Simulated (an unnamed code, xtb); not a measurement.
Relative energy of two structures of C3H9GaOSi

We compare X, a singlet given by its coordinates, with Y, a singlet given by its coordinates. Both are isolated molecules in the gas phase, relaxed with r2SCAN-D4/def2-SVP.

X (Å):

```xyz
15

C    -2.9720   -2.2786   -1.8998
C     1.2134   -0.0100   -0.1133
C    -0.0627    0.4352   -0.0445
Ga   -1.4983   -1.9326   -0.6812
O    -1.1471   -0.1477   -0.5652
Si    2.6332    0.9075    0.6448
H    -3.4708   -1.3349   -2.1639
H    -2.5937   -2.7426   -2.8255
H    -3.7067   -2.9709   -1.4612
H    -0.6106   -2.8254    0.2318
H     1.3959   -0.9525   -0.6510
H     2.1189    2.1580    1.2848
H     3.3368    0.0965    1.6898
H     3.6694    1.2837   -0.3697
H    -0.2986    1.3888    0.4565
```

Close contacts (Å): C1–Ga4 1.94, C2–C3 1.35, C2–Si6 1.85, C3–O5 1.34, Ga4–O5 1.82, C1–H7 1.10, C1–H8 1.10, C1–H9 1.10, C2–H11 1.10, C3–H15 1.10, Ga4–H10 1.56, Si6–H12 1.50, Si6–H13 1.50, Si6–H14 1.50.

Y (Å):

```xyz
15

C     0.1147    2.5975    1.9158
C    -2.4337    0.1663    1.4385
C    -1.5065   -0.5938    2.0454
Ga    0.8903    0.8483    1.5038
O    -0.1858   -0.5948    1.8058
Si    3.0186    0.0801    0.7150
H     0.8551    3.2543    2.3979
H    -0.2145    3.0915    0.9864
H    -0.7640    2.4814    2.5681
H     3.2956   -1.3117    1.1813
H     3.0292    0.0867   -0.7825
H     4.1270    0.9733    1.1763
H    -2.1689    0.8842    0.6549
H    -3.4867    0.0606    1.7070
H    -1.8038   -1.3335    2.8057
```

Close contacts (Å): C1–Ga4 1.96, C2–C3 1.34, C3–O5 1.34, Ga4–O5 1.83, Ga4–Si6 2.40, C1–H7 1.10, C1–H8 1.10, C1–H9 1.10, C2–H13 1.10, C2–H14 1.09, C3–H15 1.10, Si6–H10 1.49, Si6–H11 1.50, Si6–H12 1.50.

**Question.** Estimate which is lower in electronic energy at CCSD(T)/def2-SVP + ΔMP2/def2-TZVPP, and by roughly how much.

**Answer.** The CCSD(T)/def2-SVP + ΔMP2/def2-TZVPP calculation puts structure Y lower, by 0.104 eV.

Level by level:

```csv
level,geometry,E(Y) − E(X) (eV),departure from the last row (eV),"job, with rough time for the two"
r2SCAN-D4/def2-SVP,r2SCAN-D4/def2-SVP,−0.126,−0.021,"optimisation, 5.6 min"
HF/def2-SVP,r2SCAN-D4/def2-SVP,0.000,+0.104,part of the CCSD(T) run
MP2/def2-SVP,r2SCAN-D4/def2-SVP,−0.041,+0.064,part of the CCSD(T) run
CCSD(T)/def2-SVP,r2SCAN-D4/def2-SVP,−0.110,−0.006,single point
CCSD(T)/def2-SVP + ΔMP2/def2-TZVPP,r2SCAN-D4/def2-SVP,−0.104,,"single point, 2.4 min"
```

HF/def2-SVP finds them nearly level. The largest departure from CCSD(T)/def2-SVP + ΔMP2/def2-TZVPP is that of HF/def2-SVP, 0.104 eV. No reliable frequencies are at hand for Y, so it isn't confirmed as a minimum. Levels run at GFN2-xTB geometries aren't shown. The last row adds to CCSD(T) the change of the MP2 difference between the two basis sets, here +0.006 eV.

The correlated steps freeze 18 core orbitals; the filled d shell of Ga is correlated, in a basis made for valence electrons. Codes used: unnamed code, xtb 6.7.1; the last row on 2 threads of Arm Neoverse V2 on a shared host.
